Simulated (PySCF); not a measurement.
Geometries of 3 isomers of C8H5F3, from PBE0-D3(BJ)/def2-SVP geometry optimisation, gas phase (PySCF). One conformer each, no zero-point energy, no frequencies.

Question: Which isomer lies lowest at this level?
A.
```xyz
16
angstrom
C     -2.963   -0.642    0.246
C     -1.701   -0.220    0.042
C     -1.289    0.983   -0.695
C      0.060    1.056   -0.669
C      0.580   -0.102    0.087
C      1.961   -0.413    0.360
F      2.183   -1.527    1.064
C      3.048    0.290    0.002
F      3.012    1.401   -0.692
F      4.268   -0.062    0.305
C     -0.474   -0.860    0.509
H     -3.171   -1.554    0.812
H     -3.817   -0.085   -0.147
H     -1.974    1.684   -1.171
H      0.679    1.828   -1.122
H     -0.421   -1.781    1.087
```
B.
```xyz
16
angstrom
F      4.036   -0.449   -0.522
C      2.809   -0.006   -0.566
F      2.711    1.080   -1.294
C      1.782   -0.598    0.060
F      2.093   -1.699    0.756
C      0.373   -0.211    0.081
C     -0.518   -1.019    0.806
C     -1.873   -0.707    0.855
C     -2.365    0.411    0.186
C     -1.485    1.219   -0.533
C     -0.129    0.918   -0.589
H     -0.138   -1.896    1.330
H     -2.551   -1.348    1.423
H     -3.430    0.653    0.224
H     -1.858    2.100   -1.061
H      0.539    1.565   -1.156
```
C.
```xyz
16
angstrom
C     -3.677    0.258    1.579
C     -2.793    0.674    0.675
C     -2.182   -0.213   -0.379
C     -0.728   -0.224   -0.335
C      0.489   -0.211   -0.281
C      1.856   -0.202   -0.230
C      3.071   -0.190   -0.188
C      4.533   -0.173   -0.133
F      4.992   -1.056    0.754
F      5.065   -0.476   -1.318
F      4.987    1.030    0.220
H     -4.012   -0.783    1.619
H     -4.101    0.946    2.314
H     -2.468    1.720    0.664
H     -2.492    0.132   -1.383
H     -2.558   -1.244   -0.275
```

Answer: B. That is `FC(F)=C(F)c1ccccc1` ((trifluorovinyl)benzene), 33.7 kcal/mol below the next.

```json
{"SMILES": "FC(F)=C(F)c1ccccc1", "atoms numbered as above": "[F:1][C:2]([F:3])=[C:4]([F:5])[c:6]1[cH:7][cH:8][cH:9][cH:10][cH:11]1", "E (Eh)": "-606.27125", "relative (kcal/mol)": "0.0", "relative (kJ/mol)": "0.0", "dipole (D)": "1.60"}
{"SMILES": "C=C1C=CC(C(F)=C(F)F)=C1", "atoms numbered as above": "[CH2:1]=[C:2]1[CH:3]=[CH:4][C:5]([C:6]([F:7])=[C:8]([F:9])[F:10])=[CH:11]1", "E (Eh)": "-606.21751", "relative (kcal/mol)": "33.7", "relative (kJ/mol)": "141.1", "dipole (D)": "2.02"}
{"SMILES": "C=CCC#CC#CC(F)(F)F", "atoms numbered as above": "[CH2:1]=[CH:2][CH2:3][C:4]#[C:5][C:6]#[C:7][C:8]([F:9])([F:10])[F:11]", "E (Eh)": "-606.14845", "relative (kcal/mol)": "77.1", "relative (kJ/mol)": "322.4", "dipole (D)": "4.20"}
```

As drawn, the lowest has an aromatic ring, which the highest lacks; the highest has a C≡C bond, which the lowest lacks.

Timing: 3 timed runs behind this (PBE0-D3(BJ)/def2-SVP geometry optimisation; inputs of 16 atoms) needed 2.3 to 9.8 min of wall time each, on one thread of Arm Neoverse N1 or Intel Xeon 6975P-C (where recorded). Some hosts were shared with other jobs, which can slow a run.
